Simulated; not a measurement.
Consider the ligand exchange at the Si–C bond: `C#CC[SiH2]C` + `OC(F)(F)F` → `C[SiH2]OC(F)(F)F` + `C#CC`.

Isolated molecules relaxed with PBE0-D4/def2-TZVP; ΔE leaves out vibrations. CBS: MP2 limit from def2 TZ/QZ plus the TZ coupled-cluster correction, frozen cores. This one scheme is used for every species. Functionals use def2-TZVPP. B3LYP here is the variant with VWN-RPA as its local correlation; programs differ in this. One conformer a species, not always the lowest.

| level | ΔE (kcal/mol) | difference from CCSD(T)/CBS |
| --- | --- | --- |
| PBE-D4 | -20.2 | 2.9 |
| r2SCAN-D4 | -22.9 | 0.2 |
| PBE0-D4 | -20.8 | 2.3 |
| B3LYP-D4 | -23.7 | -0.6 |
| ωB97X-V | -23.4 | -0.3 |
| ωB97M-V | -23.1 | 0.0 |
| PBE | -20.6 | 2.5 |
| r2SCAN | -23.0 | 0.1 |
| PBE0 | -21.2 | 1.9 |
| B3LYP | -24.3 | -1.2 |
| HF/def2-TZVPP | -27.2 | -4.1 |
| MP2/def2-TZVPP | -22.5 | 0.6 |
| SCS-MP2/def2-TZVPP | -23.6 | -0.5 |
| CCSD/def2-TZVPP | -23.4 | -0.3 |
| CCSD(T)/def2-TZVPP | -22.7 | 0.4 |
| HF/def2-QZVPP | -27.5 | -4.4 |
| MP2/def2-QZVPP | -22.8 | 0.3 |
| SCS-MP2/def2-QZVPP | -23.9 | -0.8 |
| HF/CBS(def2) | -27.5 | -4.4 |
| MP2/CBS(def2) | -22.8 | 0.3 |
| CCSD/CBS(def2) | -23.7 | -0.6 |
| CCSD(T)/CBS | -23.1 | 0 |

Largest T1 diagnostic among the species: 0.011.

In def2-TZVPP, CCSD(T) changes the Hartree–Fock value by +4.4 kcal/mol (the triples alone add +0.6 kcal/mol) and MP2 changes it by +4.7 kcal/mol.

CCSD(T)/CBS has its own doubt, a few kJ/mol and more with outer-core shells, so smaller differences from it don't rank the levels.

Wall times of runs on species here (6 to 13 atoms): PBE-D4/def2-TZVPP single point (4 runs), 0.7 to 7 s each on 2 to 4 threads, plus one NVIDIA H100 GPU for one of the runs; PBE0-D4/def2-TZVP vibrational analysis (2 runs), 21 to 60 s each on 2 to 4 threads. The processor was Arm Neoverse V1 (where recorded). Some hosts and some GPUs were shared, so the times are rough. The program was a development build.
